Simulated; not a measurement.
All-electron atom: the berkelium ion Bk80+ in [Ne] 3s2 3p5. All-electron calculation, Dirac Kohn-Sham, LB94 model potential, spin-unpolarised, spherical densities, finite nucleus; open shells fill j = l - 1/2 first; Fermi nuclear charge, rms radius 5.82 fm (estimated from 0.836 A^(1/3) + 0.57 fm). Program: a radial shooting solver on a logarithmic mesh with Libxc functionals.

Spin-orbit splittings of the eigenvalues, e(l+1/2) - e(l-1/2), with zeta = 2 splitting/(2l+1) and mean radii in bohr:

| shell | occ. | splitting (eV) | zeta (eV) | <r> j=l-1/2 | <r> j=l+1/2 |
|---|---|---|---|---|---|
| 2p | 6 | 5110 | 3406 | 0.04134 | 0.05199 |
| 3p | 5 | 1372 | 914.8 | 0.1190 | 0.1355 |

The run behind this took 0.07 s on one thread (processor not recorded).
